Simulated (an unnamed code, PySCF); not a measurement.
C2H2BO, SMILES `C#C[B-]O` (excited triplet) (charge -1, multiplicity 3). This triplet is an excited state, 0.37 eV above the relaxed singlet at the level B3LYP-D3(BJ)/def2-TZVPD (PySCF).

Cartesian coordinates (Å):
```xyz
6

C      1.6659     0.0877    -0.4106
C      0.5185    -0.2813    -0.0033
B     -0.8012    -0.7799     0.2896
O     -2.0376    -0.1742     0.5743
H      2.5993     0.3571     0.0758
H     -1.9449     0.7907     0.5766
```
Charge -1, spin multiplicity 3.

### Question
Give the natural occupations of the active orbitals, the CASSCF energy and the corrected energy for frozen-core fic-MRCISD+Q@CASSCF(6e,6o)/aug-cc-pVTZ // B3LYP-D3(BJ)/def2-TZVPD (unnamed code).

### Answer

| Property | Value |
|---|---|
| natural occupations | 1.94, 1.93, 1.01, 1.00, 0.07, 0.05 |
| CASSCF energy | -176.4708 Ha |
| corrected energy | -177.0790 Ha |
| weight of the reference | 0.876 |
